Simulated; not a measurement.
# Nudged elastic band run: C₂H₁₀Si₂

Input file:

```yaml
crystal:
  periodic: [false, false, false]
  atoms:
    - { symbol: Si, position_ang: [-0.038702, -0.077084, 0.313644] }
    - { symbol: H, position_ang: [-0.36504, -0.28381, 1.760715] }
    - { symbol: Si, position_ang: [2.292325, 0.054097, 0.110566] }
    - { symbol: H, position_ang: [2.958706, -1.196286, 0.582998] }
    - { symbol: H, position_ang: [2.691865, 0.261014, -1.314936] }
    - { symbol: H, position_ang: [2.852048, 1.191888, 0.899769] }
    - { symbol: C, position_ang: [-0.837201, 1.533213, -0.269903] }
    - { symbol: H, position_ang: [-1.928232, 1.490146, -0.158724] }
    - { symbol: H, position_ang: [-0.474493, 2.393118, 0.305559] }
    - { symbol: H, position_ang: [-0.614916, 1.721351, -1.327759] }
    - { symbol: C, position_ang: [-0.699516, -1.543453, -0.678459] }
    - { symbol: H, position_ang: [-1.788445, -1.628235, -0.570753] }
    - { symbol: H, position_ang: [-0.475932, -1.428022, -1.746423] }
    - { symbol: H, position_ang: [-0.254265, -2.488034, -0.344293] }
basis:
  gaussian: { orbitals: "6-31G*" }
hamiltonian:
  xc: r2scan
  dispersion: d4
neb:
  order_check: false
  images: 9
  f_tol: 0.05
  max_iterations: 60
  optimiser: lbfgs
  climbing: immediate
  final_atoms:
    - { symbol: Si, position_ang: [-0.01359617, -0.05472887, 0.32979234] }
    - { symbol: H, position_ang: [-0.26935018, -0.20407997, 1.79765657] }
    - { symbol: Si, position_ang: [2.30518089, 0.03506834, 0.00276927] }
    - { symbol: H, position_ang: [2.97326284, -1.22581206, 0.44766835] }
    - { symbol: H, position_ang: [2.62828103, 0.22613846, -1.44529639] }
    - { symbol: H, position_ang: [2.92539214, 1.16865874, 0.75338831] }
    - { symbol: C, position_ang: [-0.82040192, 1.54420614, -0.27266529] }
    - { symbol: H, position_ang: [-0.64221732, 1.69370783, -1.34487578] }
    - { symbol: H, position_ang: [-1.90608342, 1.51588636, -0.11378977] }
    - { symbol: H, position_ang: [-0.42608839, 2.41900029, 0.25791946] }
    - { symbol: C, position_ang: [-0.74288554, -1.5470474, -0.57104586] }
    - { symbol: H, position_ang: [-1.82837491, -1.60132554, -0.41741557] }
    - { symbol: H, position_ang: [-0.55941668, -1.4837137, -1.65086797] }
    - { symbol: H, position_ang: [-0.30550039, -2.48605564, -0.21123666] }
  initial_path:
    images:
      - { positions_ang: [[-0.038702, -0.077084, 0.313644], [-0.36504, -0.28381, 1.760715], [2.292325, 0.054097, 0.110566], [2.958706, -1.196286, 0.582998], [2.691865, 0.261014, -1.314936], [2.852048, 1.191888, 0.899769], [-0.837201, 1.533213, -0.269903], [-1.928232, 1.490146, -0.158724], [-0.474493, 2.393118, 0.305559], [-0.614916, 1.721351, -1.327759], [-0.699516, -1.543453, -0.678459], [-1.788445, -1.628235, -0.570753], [-0.475932, -1.428022, -1.746423], [-0.254265, -2.488034, -0.344293]] }
      - { positions_ang: [[-0.03056675, -0.06245088, 0.25143764], [-0.16552121, -0.22755895, 1.71619361], [2.30642499, 0.04826586, 0.19519161], [2.93424683, -1.22588888, 0.5371539], [2.63412015, 0.35386569, -1.20128115], [2.92603824, 1.096376, 1.01822203], [-0.85092883, 1.52914298, -0.33659108], [-1.93411439, 1.44139042, -0.29442406], [-0.55741432, 2.37334906, 0.28142093], [-0.57406209, 1.7571258, -1.36583034], [-0.73269532, -1.54248993, -0.66621434], [-1.70049765, -1.71474187, -0.4096612], [-0.70827993, -1.39296793, -1.66944485], [-0.22854772, -2.43351437, -0.4941717]] }
      - { positions_ang: [[-0.02243149, -0.04781776, 0.18923129], [0.03399758, -0.17130789, 1.67167221], [2.32052499, 0.04243472, 0.27981722], [2.90978766, -1.25549176, 0.4913098], [2.57637529, 0.44671739, -1.0876263], [3.00002847, 1.00086399, 1.13667506], [-0.86465665, 1.52507297, -0.40327917], [-1.93999679, 1.39263484, -0.43012412], [-0.64033564, 2.35358011, 0.25728286], [-0.53320818, 1.7929006, -1.40390169], [-0.76587465, -1.54152687, -0.65396969], [-1.6125503, -1.80124874, -0.2485694], [-0.94062785, -1.35791386, -1.59246669], [-0.20283044, -2.37899474, -0.64405039]] }
      - { positions_ang: [[-0.01429624, -0.03318463, 0.12702493], [0.23351637, -0.11505684, 1.62715082], [2.33462498, 0.03660358, 0.36444283], [2.88532848, -1.28509464, 0.4454657], [2.51863044, 0.53956908, -0.97397144], [3.07401871, 0.90535199, 1.2551281], [-0.87838448, 1.52100295, -0.46996725], [-1.94587918, 1.34387925, -0.56582418], [-0.72325695, 2.33381117, 0.23314479], [-0.49235427, 1.8286754, -1.44197303], [-0.79905397, -1.5405638, -0.64172503], [-1.52460296, -1.88775561, -0.0874776], [-1.17297578, -1.32285979, -1.51548854], [-0.17711316, -2.32447511, -0.79392909]] }
      - { positions_ang: [[-0.00616099, -0.01855151, 0.06481857], [0.43303516, -0.05880579, 1.58262943], [2.34872498, 0.03077244, 0.44906844], [2.86086931, -1.31469751, 0.39962161], [2.46088558, 0.63242077, -0.86031659], [3.14800895, 0.80983998, 1.37358113], [-0.8921123, 1.51693294, -0.53665533], [-1.95176157, 1.29512367, -0.70152424], [-0.80617827, 2.31404222, 0.20900673], [-0.45150036, 1.8644502, -1.48004438], [-0.8322333, -1.53960074, -0.62948037], [-1.43665561, -1.97426247, 0.0736142], [-1.40532371, -1.28780572, -1.43851039], [-0.15139588, -2.26995548, -0.94380778]] }
      - { positions_ang: [[0.00197427, -0.00391839, 0.00261221], [0.63255395, -0.00255473, 1.53810803], [2.36282497, 0.0249413, 0.53369405], [2.83641014, -1.34430039, 0.35377751], [2.40314073, 0.72527247, -0.74666174], [3.22199919, 0.71432798, 1.49203416], [-0.90584013, 1.51286292, -0.60334342], [-1.95764396, 1.24636809, -0.8372243], [-0.88909959, 2.29427328, 0.18486866], [-0.41064645, 1.900225, -1.51811572], [-0.86541262, -1.53863767, -0.61723572], [-1.34870826, -2.06076934, 0.234706], [-1.63767163, -1.25275165, -1.36153224], [-0.12567859, -2.21543585, -1.09368648]] }
      - { positions_ang: [[-0.00113982, -0.01408048, 0.06804824], [0.45217312, -0.04285978, 1.59001774], [2.35129615, 0.02696671, 0.42750909], [2.86378068, -1.32060273, 0.37255568], [2.44816879, 0.62544567, -0.88638867], [3.16267778, 0.80519413, 1.34430499], [-0.88875248, 1.51913157, -0.53720779], [-1.69455864, 1.33583604, -0.9387546], [-1.09249636, 2.13859589, 0.12513697], [-0.41373484, 2.00398006, -1.16290869], [-0.8409072, -1.54031962, -0.60799775], [-1.44464159, -1.96888058, 0.10428168], [-1.42202064, -1.29894406, -1.41939938], [-0.16164295, -2.26955981, -0.91719652]] }
      - { positions_ang: [[-0.00425391, -0.02424258, 0.13348426], [0.2717923, -0.08316483, 1.64192745], [2.33976734, 0.02899212, 0.32132414], [2.89115122, -1.29690506, 0.39133385], [2.49319685, 0.52561887, -1.0261156], [3.10335637, 0.89606028, 1.19657582], [-0.87166484, 1.52540021, -0.47107217], [-1.43147331, 1.42530399, -1.0402849], [-1.29589312, 1.98291851, 0.06540528], [-0.41682323, 2.10773512, -0.80770165], [-0.81640179, -1.54200156, -0.59875977], [-1.54057492, -1.87699182, -0.02614263], [-1.20636965, -1.34513647, -1.47726653], [-0.19760731, -2.32368377, -0.74070655]] }
      - { positions_ang: [[-0.00736799, -0.03440468, 0.19892029], [0.09141147, -0.12346987, 1.69383715], [2.32823852, 0.03101752, 0.21513918], [2.91852176, -1.27320739, 0.41011201], [2.53822491, 0.42579206, -1.16584253], [3.04403496, 0.98692643, 1.04884665], [-0.8545772, 1.53166885, -0.40493654], [-1.16838798, 1.51477194, -1.14181519], [-1.49928989, 1.82724113, 0.0056736], [-0.41991162, 2.21149017, -0.45249461], [-0.79189637, -1.54368351, -0.5895218], [-1.63650825, -1.78510306, -0.15656694], [-0.99071866, -1.39132888, -1.53513368], [-0.23357167, -2.37780772, -0.56421659]] }
      - { positions_ang: [[-0.01048208, -0.04456677, 0.26435632], [-0.08896935, -0.16377492, 1.74574686], [2.31670971, 0.03304293, 0.10895422], [2.9458923, -1.24950973, 0.42889018], [2.58325297, 0.32596526, -1.30556946], [2.98471355, 1.07779259, 0.90111748], [-0.83748956, 1.5379375, -0.33880092], [-0.90530265, 1.60423989, -1.24334549], [-1.70268665, 1.67156375, -0.05405809], [-0.423, 2.31524523, -0.09728758], [-0.76739095, -1.54536545, -0.58028383], [-1.73244158, -1.6932143, -0.28699126], [-0.77506767, -1.43752129, -1.59300082], [-0.26953603, -2.43193168, -0.38772663]] }
      - { positions_ang: [[-0.01359617, -0.05472887, 0.32979234], [-0.26935018, -0.20407997, 1.79765657], [2.30518089, 0.03506834, 0.00276927], [2.97326284, -1.22581206, 0.44766835], [2.62828103, 0.22613846, -1.44529639], [2.92539214, 1.16865874, 0.75338831], [-0.82040192, 1.54420614, -0.27266529], [-0.64221732, 1.69370783, -1.34487578], [-1.90608342, 1.51588636, -0.11378977], [-0.42608839, 2.41900029, 0.25791946], [-0.74288554, -1.5470474, -0.57104586], [-1.82837491, -1.60132554, -0.41741557], [-0.55941668, -1.4837137, -1.65086797], [-0.30550039, -2.48605564, -0.21123666]] }
```

Launched with:

```bash
$ dft run input.yaml --threads 2 --pin off --max-ram 3072MiB --backend cpu --events-out ev --progress --plain --runs-dir out
```

Output, in part (warnings, iteration lines, the closing report on the highest movable image, with atoms numbered from 0):

```
NEB end point (image 0): max|allowed force component| = 5.712e-3 eV/Å (the criterion of neb.relax_end_points is 1.000e-2)
NEB end point (image 10): max|allowed force component| = 2.046e-2 eV/Å (the criterion of neb.relax_end_points is 1.000e-2)
NEB iter   1: max|band force component| = 2.370e1 eV/Å  barrier→ = 9.5254 eV  barrier← = 9.5254 eV  CI = image 7  Δτ_max = 0.2000 Å  (294 SCF iters)
NEB iter   2: max|band force component| = 6.427e0 eV/Å  barrier→ = 3.0172 eV  barrier← = 3.0171 eV  CI = image 5  Δτ_max = 0.1114 Å  (259 SCF iters)
NEB iter   3: max|band force component| = 2.677e0 eV/Å  barrier→ = 2.7252 eV  barrier← = 2.7251 eV  CI = image 5  Δτ_max = 0.0751 Å  (244 SCF iters)
NEB iter   4: max|band force component| = 2.422e0 eV/Å  barrier→ = 2.2816 eV  barrier← = 2.2815 eV  CI = image 5  Δτ_max = 0.1560 Å  (245 SCF iters)
NEB iter   5: max|band force component| = 1.872e0 eV/Å  barrier→ = 1.4459 eV  barrier← = 1.4458 eV  CI = image 5  Δτ_max = 0.2000 Å  (244 SCF iters)
NEB iter   6: max|band force component| = 3.319e0 eV/Å  barrier→ = 0.7776 eV  barrier← = 0.7775 eV  CI = image 5  Δτ_max = 0.0485 Å  (242 SCF iters)
NEB iter   7: max|band force component| = 1.225e0 eV/Å  barrier→ = 0.7093 eV  barrier← = 0.7092 eV  CI = image 5  Δτ_max = 0.0370 Å  (249 SCF iters)
NEB iter   8: max|band force component| = 1.117e0 eV/Å  barrier→ = 0.6155 eV  barrier← = 0.6154 eV  CI = image 5  Δτ_max = 0.0718 Å  (252 SCF iters)
NEB iter   9: max|band force component| = 1.074e0 eV/Å  barrier→ = 0.4661 eV  barrier← = 0.4661 eV  CI = image 5  Δτ_max = 0.1522 Å  (250 SCF iters)
NEB iter  10: max|band force component| = 2.505e0 eV/Å  barrier→ = 0.3602 eV  barrier← = 0.3602 eV  CI = image 7  Δτ_max = 0.0468 Å  (245 SCF iters)
NEB iter  11: max|band force component| = 8.172e-1 eV/Å  barrier→ = 0.2389 eV  barrier← = 0.2389 eV  CI = image 5  Δτ_max = 0.0155 Å  (253 SCF iters)
NEB iter  12: max|band force component| = 4.462e-1 eV/Å  barrier→ = 0.2316 eV  barrier← = 0.2315 eV  CI = image 5  Δτ_max = 0.0295 Å  (225 SCF iters)
NEB iter  13: max|band force component| = 3.948e-1 eV/Å  barrier→ = 0.2073 eV  barrier← = 0.2072 eV  CI = image 5  Δτ_max = 0.0358 Å  (255 SCF iters)
NEB iter  14: max|band force component| = 3.123e-1 eV/Å  barrier→ = 0.1817 eV  barrier← = 0.1816 eV  CI = image 5  Δτ_max = 0.0832 Å  (246 SCF iters)
NEB iter  15: max|band force component| = 8.030e-1 eV/Å  barrier→ = 0.1633 eV  barrier← = 0.1632 eV  CI = image 7  Δτ_max = 0.0133 Å  (249 SCF iters)
NEB iter  16: max|band force component| = 5.787e-1 eV/Å  barrier→ = 0.1563 eV  barrier← = 0.1562 eV  CI = image 6  Δτ_max = 0.0127 Å  (222 SCF iters)
NEB iter  17: max|band force component| = 5.657e-1 eV/Å  barrier→ = 0.1550 eV  barrier← = 0.1549 eV  CI = image 6  Δτ_max = 0.2000 Å  (203 SCF iters)
NEB iter  18: max|band force component| = 8.443e-1 eV/Å  barrier→ = 0.1708 eV  barrier← = 0.1707 eV  CI = image 7  Δτ_max = 0.0161 Å  (246 SCF iters)
NEB iter  19: max|band force component| = 7.065e-1 eV/Å  barrier→ = 0.1573 eV  barrier← = 0.1573 eV  CI = image 7  Δτ_max = 0.0816 Å  (228 SCF iters)
NEB iter  20: max|band force component| = 4.000e-1 eV/Å  barrier→ = 0.1492 eV  barrier← = 0.1491 eV  CI = image 5  Δτ_max = 0.0088 Å  (249 SCF iters)
NEB iter  21: max|band force component| = 3.927e-1 eV/Å  barrier→ = 0.1475 eV  barrier← = 0.1474 eV  CI = image 6  Δτ_max = 0.0063 Å  (216 SCF iters)
NEB iter  22: max|band force component| = 3.491e-1 eV/Å  barrier→ = 0.1469 eV  barrier← = 0.1468 eV  CI = image 6  Δτ_max = 0.0652 Å  (192 SCF iters)
NEB iter  23: max|band force component| = 9.590e-1 eV/Å  barrier→ = 0.1555 eV  barrier← = 0.1554 eV  CI = image 5  Δτ_max = 0.0155 Å  (239 SCF iters)
NEB iter  24: max|band force component| = 2.051e-1 eV/Å  barrier→ = 0.1433 eV  barrier← = 0.1432 eV  CI = image 6  Δτ_max = 0.0030 Å  (225 SCF iters)
NEB iter  25: max|band force component| = 1.370e-1 eV/Å  barrier→ = 0.1426 eV  barrier← = 0.1426 eV  CI = image 6  Δτ_max = 0.0082 Å  (190 SCF iters)
NEB iter  26: max|band force component| = 1.740e-1 eV/Å  barrier→ = 0.1418 eV  barrier← = 0.1418 eV  CI = image 6  Δτ_max = 0.0026 Å  (208 SCF iters)
NEB iter  27: max|band force component| = 6.975e-2 eV/Å  barrier→ = 0.1413 eV  barrier← = 0.1413 eV  CI = image 6  Δτ_max = 0.0034 Å  (188 SCF iters)
NEB iter  28: max|band force component| = 1.616e-1 eV/Å  barrier→ = 0.1408 eV  barrier← = 0.1408 eV  CI = image 6  Δτ_max = 0.0024 Å  (190 SCF iters)
NEB iter  29: max|band force component| = 5.669e-2 eV/Å  barrier→ = 0.1404 eV  barrier← = 0.1404 eV  CI = image 6  Δτ_max = 0.0031 Å  (186 SCF iters)
NEB iter  30: max|band force component| = 1.440e-1 eV/Å  barrier→ = 0.1399 eV  barrier← = 0.1398 eV  CI = image 6  Δτ_max = 0.0022 Å  (191 SCF iters)
NEB iter  31: max|band force component| = 5.152e-2 eV/Å  barrier→ = 0.1395 eV  barrier← = 0.1394 eV  CI = image 6  Δτ_max = 0.0028 Å  (186 SCF iters)
NEB iter  32: max|band force component| = 1.451e-1 eV/Å  barrier→ = 0.1390 eV  barrier← = 0.1389 eV  CI = image 6  Δτ_max = 0.0022 Å  (187 SCF iters)
NEB iter  33: max|band force component| = 4.734e-2 eV/Å  barrier→ = 0.1386 eV  barrier← = 0.1385 eV  CI = image 6  Δτ_max = 0.0000 Å  (437 SCF iters)
Total energy: -17988.69382827 eV, -661.0723050143 hartree
Atom 0 at     0.002600    -0.018973     0.277256 Å, force    -0.008659    -0.004952     0.012137 eV/Å
Atom 1 at    -0.270106    -0.086398     1.748179 Å, force    -0.034190    -0.006541     0.001193 eV/Å
Atom 2 at     2.348192     0.036998     0.116397 Å, force    -0.016284    -0.000233     0.002590 eV/Å
Atom 3 at     2.918334    -1.338237     0.248543 Å, force    -0.007397     0.003174     0.002836 eV/Å
Atom 4 at     2.850439     0.604417    -1.171683 Å, force    -0.038174    -0.011878    -0.016541 eV/Å
Atom 5 at     2.928439     0.862761     1.217808 Å, force    -0.002280     0.014284    -0.019403 eV/Å
Atom 6 at    -0.826158     1.534390    -0.435509 Å, force    -0.000887     0.018652    -0.001019 eV/Å
Atom 7 at    -1.750769     1.244196    -0.951764 Å, force    -0.006485     0.034464     0.035277 eV/Å
Atom 8 at    -1.094682     2.251510     0.347937 Å, force     0.045717     0.017271     0.009000 eV/Å
Atom 9 at    -0.193715     2.054291    -1.164668 Å, force     0.001611    -0.018292    -0.000542 eV/Å
Atom 10 at    -0.764397    -1.552006    -0.541164 Å, force     0.006965    -0.014612    -0.009348 eV/Å
Atom 11 at    -1.508610    -1.997986     0.130057 Å, force    -0.005214    -0.004282    -0.025496 eV/Å
Atom 12 at    -1.283461    -1.263897    -1.463824 Å, force     0.042278    -0.024692    -0.021931 eV/Å
Atom 13 at    -0.037903    -2.331161    -0.795563 Å, force     0.022999    -0.002362     0.031247 eV/Å
Dipole moment:    -0.247927     0.002184    -0.132467 e Å
```

The forces met the threshold. The order of the stationary point at the top wasn't checked. Another band between the same ends, with other settings, climbed to 0.067 eV only, so this may not be the lowest route.

Final band:

```json
{"image": "0", "path coordinate (Å)": "0.00", "energy (kcal/mol)": "0.0"}
{"image": "1", "path coordinate (Å)": "0.46", "energy (kcal/mol)": "0.2"}
{"image": "2", "path coordinate (Å)": "0.91", "energy (kcal/mol)": "0.8"}
{"image": "3", "path coordinate (Å)": "1.34", "energy (kcal/mol)": "1.6"}
{"image": "4", "path coordinate (Å)": "1.76", "energy (kcal/mol)": "2.4"}
{"image": "5", "path coordinate (Å)": "2.17", "energy (kcal/mol)": "3.1"}
{"image": "6", "path coordinate (Å)": "2.58", "energy (kcal/mol)": "3.2"}
{"image": "7", "path coordinate (Å)": "3.28", "energy (kcal/mol)": "3.0"}
{"image": "8", "path coordinate (Å)": "3.99", "energy (kcal/mol)": "1.9"}
{"image": "9", "path coordinate (Å)": "4.72", "energy (kcal/mol)": "0.6"}
{"image": "10", "path coordinate (Å)": "5.46", "energy (kcal/mol)": "0.0"}
```

Time of the run: 12 min on 2 threads of AMD EPYC 7B13 (Zen 3) (shared host), peak memory 0.19 GiB.
